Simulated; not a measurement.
Reactions of C3H10BN, SMILES `CB(C)CN`.

Isolated molecules relaxed with PBE0-D4/def2-TZVP; ΔE leaves out vibrations. CCSD(T)/CBS adds triple-zeta CCSD(T) − MP2 to the extrapolated MP2 energy (def2 sets, frozen cores). This one scheme is used for every species. Double bonds are as drawn, so ΔE can hold a change between cis and trans. DFT in def2-TZVPP. B3LYP here is the variant with VWN-RPA as its local correlation; programs differ in this. def2 core potentials past Kr. For Ga, Hf, In, Sn outer-core shells are correlated without core-valence functions, which leaves a few kJ/mol of doubt a bond. Scalar relativity is left out up to krypton. One conformer a species, not always the lowest. Close contacts that the SMILES don't draw, and that count in the energies: S···B 2.35 Å in `CB(C)CS`.

| reaction | PBE-D4 (eV) | HF/CBS(def2) (eV) | B3LYP-D4 (eV) | r2SCAN-D4 (eV) | CCSD(T)/CBS(def2) (eV) |
| --- | --- | --- | --- | --- | --- |
| `CB(C)CN` + H₂O → `CB(C)O` + CH₃NH₂ | -1.40 | -1.61 | -1.47 | -1.45 | -1.40 |
| `CB(C)CN` + `N#[C][GaH][Cl]` → `[CH3][Ga]([Cl])[C]#N` + `CBCN` | 0.08 | 0.04 | 0.06 | 0.09 | 0.03 |
| `CB(C)CN` + `[SH][Sn][SH]` → `C[S][Sn][SH]` + `CBCN` | 0.65 | 0.66 | 0.64 | 0.69 | 0.65 |
| `CB(C)CN` + H₂S → `CB(C)CS` + NH₃ | -0.49 | -0.17 | -0.40 | -0.46 | -0.46 |
| `CB(C)CN` + CH₃NH₂ → `CNCN` + `CBC` | 0.48 | 0.39 | 0.46 | 0.49 | 0.49 |
| `CB(C)CN` + `[OH][Hf]([F])([SH])[Cl]` → `C[S][Hf]([OH])([F])[Cl]` + `CBCN` | 0.76 | 0.72 | 0.75 | 0.80 | 0.77 |
| `CB(C)CN` + `B/C=C/O` → `B/C=C(\O)CN` + `CBC` | 0.47 | 0.42 | 0.45 | 0.47 | 0.45 |
| `CB(C)CN` + `C=C=N` → `C=C=NB(C)C` + CH₃NH₂ | -1.22 | -1.25 | -1.26 | -1.22 | -1.17 |
| `CB(C)CN` + `[OH][InH][Cl]` → `C[O][InH][Cl]` + `CBCN` | 1.15 | 0.99 | 1.10 | 1.18 | 1.17 |
| `CB(C)CN` + `C#C` → `C#CB(C)C` + CH₃NH₂ | -0.60 | -0.66 | -0.61 | -0.60 | -0.54 |

Largest T1 diagnostic: 0.016, for `[SH][Sn][SH]`.

Wall-clock times of runs on species here (3 to 15 atoms): PBE-D4/def2-TZVPP single point (24 runs), 0.2 to 3.9 s each on 2 to 4 threads, plus one NVIDIA H100 GPU for one of the runs; PBE0-D4/def2-TZVP vibrational analysis (18 runs), 0.8 s to 3.9 min each on 2 to 4 threads. They ran on various AMD EPYC and Arm Neoverse processors (where recorded). Some hosts and some GPUs were shared, and the program was a development build.
